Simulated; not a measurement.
All-electron atom: No LI in [Kr] 4d10 4f6. Calculated with a radial shooting solver on a logarithmic mesh with Libxc functionals: non-relativistic Kohn-Sham, LDA (Slater exchange, Perdew-Wang correlation), spin-unpolarised, spherical densities, point nucleus; relativity is left out, which matters for an element this heavy.

Normalised radial functions P(r) = r R(r), r in bohr:

```
   r/bohr * 3s, o 3p (the largest magnitude, 2.92, reaches the edge; | marks zero, & curves that meet)
0.0008225                             o *
 0.001208                             o  *
 0.001787                             o    *
 0.002624                             |o    *
 0.003852                             |o      *
 0.005656                             | o      *
 0.008303                             |   o     *
  0.01229                             |      *o
  0.01804                             |*          o
  0.02649                     *       |               o
  0.03889             *               |              o
  0.05709                 *           |    o
  0.08449               o             |       *
    0.124  o                          |                         *
   0.1821        o                    |                      *
   0.2674                      o      |       *
   0.3925                            o|*
   0.5763                             &
   0.8529                             &
    1.252                             &
```

3s: eigenvalue -7951.0 eV, 2 radial nodes at r = 0.0190, 0.0739 bohr, <r> = 0.152 bohr, 90 % of the charge inside 0.220 bohr. 3p: eigenvalue -7638.6 eV, 1 radial node at r = 0.0634 bohr, <r> = 0.143 bohr, 90 % of the charge inside 0.212 bohr.

Run time: the run behind this needed 0.08 s of wall time on one thread (processor not recorded).
